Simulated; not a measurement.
Al2(mu-Br)2(Me)4 (C4H12Al2Br2), SMILES [CH3][Al]([CH3])[Br].[CH3][Al]([CH3])[Br] (of the two monomers; the molecule is their bridged dimer), neutral, multiplicity 1.

Coordinates come from a PBE-D3(BJ)/def2-SVP optimisation. The isomer is the one that the SMILES or the coordinates give; other isomers of the formula were not compared.

Two levels are set side by side: PBE/def2-SVPD and PBE0/def2-SVPD. Energy differences of separate SCF runs at the same geometry; the states with an electron removed or added have multiplicity 2 and 2. Differences are taken from unrounded values.

```csv
quantity,PBE0
vertical ionisation energy (eV),9.13
```

**Question.** What does PBE give, and how far is it from PBE0? (An estimate is asked for; the answer gives what the named calculation found.)

**Answer.** 
```
quantity                          PBE  PBE minus PBE0
-------------------------------  ----  --------------
vertical ionisation energy (eV)  8.54           -0.59
```
